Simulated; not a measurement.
Species: Ta4+. Configuration: [Xe] 4f14 5d1 (the NIST ground configuration). Method: scalar-relativistic Kohn-Sham, exchange-only PBE, spin-unpolarised, spherical densities, finite nucleus; Fermi nuclear charge, rms radius 5.3507 fm; computed with a radial shooting solver on a logarithmic mesh with Libxc functionals.

Normalised radial functions P(r) = r R(r), r in bohr:

| r | 4s |
|---|---|
| 0.00189 | 0.2360 |
| 0.002911 | 0.3112 |
| 0.004449 | 0.3874 |
| 0.006853 | 0.4416 |
| 0.01056 | 0.4208 |
| 0.01626 | 0.2509 |
| 0.02504 | -0.1158 |
| 0.03858 | -0.5619 |
| 0.05942 | -0.6592 |
| 0.0908 | 0.0289 |
| 0.1399 | 0.9695 |
| 0.2154 | 0.4379 |
| 0.3318 | -1.3308 |
| 0.5111 | -1.5814 |
| 0.7873 | -0.5391 |
| 1.213 | -0.0535 |
| 1.853 | -0.0011 |
| 2.854 | 0.0000 |
| 4.397 | 0.0000 |

4s: eigenvalue -581.14 eV, 3 radial nodes at r = 0.0223, 0.0897, 0.241 bohr, <r> = 0.459 bohr, 90 % of the charge inside 0.659 bohr.

Time and hardware: the run behind this took 0.14 s on one thread (processor not recorded).
